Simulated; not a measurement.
Two structures of C$_{3}$H$_{6}$AlCl$_{2}$N, closed shell, reached by relaxing down either side of one saddle point (PBE0-D4/def2-TZVP). Energies are electronic, without zero-point energy. Basis: def2-TZVPP and def2-QZVPP; cores frozen in the correlated methods. Extrapolation: Hartree–Fock as exp(−7.88 √X), correlation as X^−2.97. First:

| atom | x (Å) | y (Å) | z (Å) |
| --- | --- | --- | --- |
| Al1 | -0.6047 | -1.0553 | 1.2090 |
| C2 | -1.9231 | 0.2723 | 1.7287 |
| Cl3 | -1.2931 | -2.7949 | 0.1883 |
| Cl4 | 1.0192 | -1.4182 | 2.5407 |
| N5 | 0.4183 | -0.2071 | -0.2918 |
| C6 | 1.0410 | 0.2177 | -1.1499 |
| C7 | 1.8323 | 0.7436 | -2.2322 |
| H8 | -2.5402 | -0.0997 | 2.5519 |
| H9 | -2.5985 | 0.5170 | 0.9036 |
| H10 | -1.4523 | 1.1987 | 2.0708 |
| H11 | 2.3364 | 1.6554 | -1.9083 |
| H12 | 1.1870 | 0.9672 | -3.0832 |
| H13 | 2.5776 | 0.0031 | -2.5275 |

Second:

| atom | x (Å) | y (Å) | z (Å) |
| --- | --- | --- | --- |
| Al1 | 0.1395 | -2.3153 | 1.2169 |
| C2 | -1.0280 | 1.3571 | 0.2148 |
| Cl3 | -0.9617 | -3.9444 | 0.5279 |
| Cl4 | 1.3546 | -2.5628 | 2.8913 |
| N5 | 0.0470 | -0.7987 | 0.4212 |
| C6 | -0.0190 | 0.3076 | -0.1612 |
| C7 | 0.9051 | 0.6821 | -1.2867 |
| H8 | -1.6602 | 1.0110 | 1.0297 |
| H9 | -1.6503 | 1.6087 | -0.6494 |
| H10 | -0.5189 | 2.2786 | 0.5133 |
| H11 | 1.4592 | 1.5909 | -1.0328 |
| H12 | 0.3277 | 0.9088 | -2.1882 |
| H13 | 1.6050 | -0.1238 | -1.4967 |

Question: Which bonds change from the first to the second?

Answer: CH₃AlCl₂ ([CH3][Al]([Cl])[Cl]) + C₂H₃N (CC#N) → C₃H₆AlCl₂N ([CH3][C]([CH3])[N][Al]([Cl])[Cl]); bonds formed: C2–C6; dative contacts that become bonds: Al1–N5; bonds broken: Al1–C2.

Question: Give the saddle point's structure and its height above each. (An estimate is asked for; the value comes from the calculation.)

Answer: The calculation gives: 1.510 eV above the first and 1.354 eV above the second (CCSD(T) at an estimated basis limit (MP2 extrapolated from triple and quadruple zeta, plus CCSD(T) − MP2 in triple zeta)).
| atom | x (Å) | y (Å) | z (Å) |
| --- | --- | --- | --- |
| Al1 | -0.1904 | -1.4442 | 1.0304 |
| C2 | -0.8726 | 0.4889 | 0.5713 |
| Cl3 | -1.7604 | -2.7676 | 0.5986 |
| Cl4 | 0.5783 | -1.3740 | 2.9815 |
| N5 | 1.1224 | -1.3597 | -0.3076 |
| C6 | 0.7011 | -0.2549 | -0.5393 |
| C7 | 0.9196 | 0.8986 | -1.4276 |
| H8 | -1.5431 | 0.1885 | 1.4005 |
| H9 | -1.5303 | 0.6978 | -0.2692 |
| H10 | -0.3678 | 1.3868 | 0.9199 |
| H11 | 1.1641 | 1.7900 | -0.8502 |
| H12 | 0.0281 | 1.1027 | -2.0209 |
| H13 | 1.7512 | 0.6470 | -2.0872 |

T1 diagnostic: at most 0.013. The start structure is not quite a true minimum (one mode of 27i cm⁻¹).

Labels in which every atom is bracketed show which atoms are joined, not bond orders.

For scale, one of the runs: CCSD(T)/def2-TZVPP, 334 basis functions, launched by `dft run in.yaml --threads 4 --pin off --events-out ev --progress --plain --max-ram 66560MiB --backend cuda --devices 0, --max-vram 37GiB`. Hardware: 4 CPU threads of an AMD EPYC 7R13 and a share of one NVIDIA H100, shared host. Wall time 18 s; peak host memory 0.85 GiB.
